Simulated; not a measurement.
Two members of one family (Series (Me2InX)2), computed with an electronic-structure code in the gas phase; def2 core potentials for In, no spin–orbit coupling. Binding counts from free atoms in the multiplicity of their measured ground term, without zero-point energy. A dash marks a value that wasn't run or was left out as unsound. The structures are stationary points that may keep the symmetry of their start.

First: (Me2In-mu-CCH)2 (singlet, charge 0, PBE-D4/def2-SVP geometry).

Cartesian coordinates in Å:
```
In 1.5200 0.1683 0.5944
C 1.7850 2.2018 1.3075
C 2.6043 -1.7022 0.4045
C 0.5417 0.4509 -1.5275
C 0.9700 0.7874 -2.6432
In -1.5228 -0.1690 -0.5951
C -2.5844 1.7159 -0.4041
C -1.8291 -2.1953 -1.3102
C -0.5437 -0.4721 1.5208
C -0.9312 -0.8181 2.6475
H 0.8578 2.7677 1.0988
H 1.9753 2.2013 2.3986
H 2.6341 2.6846 0.7863
H 2.9404 -2.0534 1.3993
H 1.9247 -2.4539 -0.0399
H 3.4832 -1.5671 -0.2541
H 1.3455 1.0813 -3.6167
H -1.9205 2.4408 0.1034
H -3.5050 1.5786 0.1951
H -2.8519 2.1049 -1.4062
H -2.6493 -2.6796 -0.7462
H -0.8935 -2.7653 -1.1564
H -2.0793 -2.1876 -2.3886
H -1.2714 -1.1200 3.6321
```

| level | HOMO (eV) | LUMO (eV) | gap (eV) | vertical IE (eV) | vertical triplet (eV) | binding per atom (eV) |
| --- | --- | --- | --- | --- | --- | --- |
| PBE-D4/def2-SVP | -5.89 | -1.76 | 4.13 | – | – | 4.01 |
| PBE-D4/def2-TZVP | -6.01 | -1.92 | 4.09 | 8.05 | 3.99 | 4.00 |
| r2SCAN-D4/def2-TZVP | -6.20 | -1.74 | 4.46 | – | 4.25 | 3.93 |
| PBE0-D4/def2-SVP | -7.03 | -0.93 | 6.10 | – | – | 3.95 |
| PBE0-D4/def2-TZVP | -7.10 | -1.07 | 6.03 | 8.51 | 4.40 | 3.93 |

Second: (Me2In-mu-NHMe)2 (singlet, charge 0, PBE-D4/def2-SVP geometry).

```csv
atom,x (Å),y (Å),z (Å)
In1,1.346,-0.548,-0.882
C2,1.510,-2.659,-1.418
C3,2.566,1.234,-1.200
N4,0.693,-0.513,1.294
C5,1.399,0.407,2.195
In6,-1.481,-0.050,0.832
C7,-2.560,-1.940,1.024
C8,-1.824,2.006,1.482
N9,-0.799,0.047,-1.332
C10,-1.011,1.308,-2.052
H11,0.627,-3.208,-1.032
H12,2.422,-3.112,-0.982
H13,1.551,-2.789,-2.518
H14,3.578,1.104,-0.769
H15,2.675,1.449,-2.282
H16,2.086,2.107,-0.715
H17,0.757,-1.469,1.672
H18,1.334,1.443,1.802
H19,0.967,0.427,3.221
H20,2.483,0.170,2.297
H21,-1.985,-2.745,0.523
H22,-3.560,-1.875,0.552
H23,-2.697,-2.216,2.088
H24,-1.813,2.075,2.588
H25,-1.024,2.661,1.084
H26,-2.800,2.383,1.118
H27,-1.251,-0.717,-1.853
H28,-2.088,1.577,-2.154
H29,-0.575,1.303,-3.078
H30,-0.525,2.142,-1.504
```

Question: What does the change do? Estimate second minus first.

Answer: 
```csv
level,Δ HOMO (eV),Δ LUMO (eV),Δ gap (eV),Δ vertical IE (eV),Δ vertical triplet (eV),Δ binding per atom (eV)
PBE-D4/def2-SVP,0.71,1.35,0.63,–,–,-0.27
PBE-D4/def2-TZVP,0.72,1.06,0.34,-0.57,0.46,-0.27
r2SCAN-D4/def2-TZVP,0.69,1.29,0.59,–,0.52,-0.26
PBE0-D4/def2-SVP,0.61,1.35,0.74,–,–,-0.25
PBE0-D4/def2-TZVP,0.61,0.98,0.37,-0.59,0.69,-0.26
```

Wall-clock times with 24 to 30 atoms in the input: PBE-D4/def2-TZVP single point (7 runs), 2.4 to 19 s each; PBE0-D4/def2-TZVP single point (7 runs), 2.9 to 20 s each; PBE-D4/def2-SVP single point (2 runs), 3 to 18 s each; PBE0-D4/def2-SVP single point (2 runs), 4.6 to 19 s each; r2SCAN-D4/def2-TZVP single point (4 runs), 4.3 to 25 s each; PBE-D4/def2-SVP relaxation (2 runs), 19 to 41 s each. They ran on one NVIDIA H100 GPU, with 2 threads of AMD EPYC 7R13. Launch command of the longest: `dft run in.yaml --threads 2 --pin off --events-out ev --progress --plain --max-ram 32768MiB --backend cuda --devices 0, --max-vram 18GiB`. This isn't a like-for-like benchmark. The hosts and some GPUs were shared with other jobs. The program was a development build.
